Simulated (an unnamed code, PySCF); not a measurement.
Molecule: BrCl, charge 0, multiplicity 3. 
Geometry from a B3LYP-D3(BJ)/def2-TZVP (unnamed code) optimisation:
```xyz
2

Cl     0.0000     0.0000    -1.7195
Br     0.0000     0.0000     0.8352
```
Charge 0, spin multiplicity 3.

Total electronic energies in hartree. Frozen core in correlated methods unless marked; unrestricted references for open shells; no spin-orbit coupling. The frozen core is the preceding noble-gas configuration, with the filled d and f shells of earlier blocks. No relativistic terms. Basis-set limits of correlation are two-point, X^-3; Hartree-Fock from the larger set.

```tsv
level	program	energy (Eh)
HF/def2-TZVPPD	unnamed code	-3031.85747
TPSS/def2-TZVPD	PySCF	-3034.22284
r2SCAN-D4/def2-TZVPD	unnamed code + dftd4	-3034.24360
r2SCAN0/def2-TZVPD	unnamed code	-3034.22952
PW6B95-D3(BJ)/def2-TZVPD	PySCF + dftd3	-3035.76986
wB97M-V/def2-TZVPD	unnamed code	-3034.10779
SCS-MP2/def2-QZVPPD	unnamed code	-3032.26862
CCSD(T)/6-31G	unnamed code	-3031.54041
CCSD(T)/CBS(def2-TZVPPD,def2-QZVPPD)	unnamed code	-3032.3523
```

Totals of different functionals don't rank their quality; only differences between species are comparable.
